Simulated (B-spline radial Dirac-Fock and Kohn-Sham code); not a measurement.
# Scattering functions of Lr⁸⁰⁺

System: Lr⁸⁰⁺, configuration [Ar] 3d5.

The computed values come from a radial B-spline solver: Dirac-Fock orbitals of the configuration average with a finite nucleus. f₀ is the Fourier transform of the spherical electron density, S the Waller-Hartree incoherent function, and s = sin θ/λ. The electron scattering factor follows from the Mott-Bethe formula f_e = 0.023934 Å⁻¹·(Z − f₀)/s².

```csv
s (Å⁻¹),f₀,S,f_e (Å)
0,23.000,0.000,–
0.05,22.996,0.004,765.929
0.1,22.983,0.016,191.513
0.15,22.961,0.037,85.140
0.2,22.931,0.065,47.909
0.25,22.893,0.102,30.677
0.3,22.846,0.147,21.316
0.35,22.790,0.199,15.671
0.4,22.727,0.259,12.008
0.45,22.655,0.327,9.496
0.5,22.575,0.402,7.700
0.6,22.392,0.575,5.359
0.7,22.178,0.775,3.948
0.8,21.935,1.000,3.032
0.9,21.664,1.250,2.403
1,21.367,1.522,1.954
1.1,21.046,1.814,1.621
1.2,20.702,2.124,1.368
1.4,19.955,2.787,1.014
1.6,19.143,3.496,0.784
1.8,18.283,4.232,0.626
2,17.391,4.981,0.512
2.5,15.126,6.832,0.337
3,12.977,8.552,0.239
3.5,11.088,10.080,0.180
4,9.526,11.408,0.140
5,7.359,13.535,0.092
6,6.127,15.130,0.064
```

f₀ starts at the number of electrons, 23, and has fallen to half at s ≈ 3.39 Å⁻¹. The sum of ⟨r²⟩ over the electrons is 0.2337 bohr². For an ion f_e diverges as s goes to zero, because of the net charge.
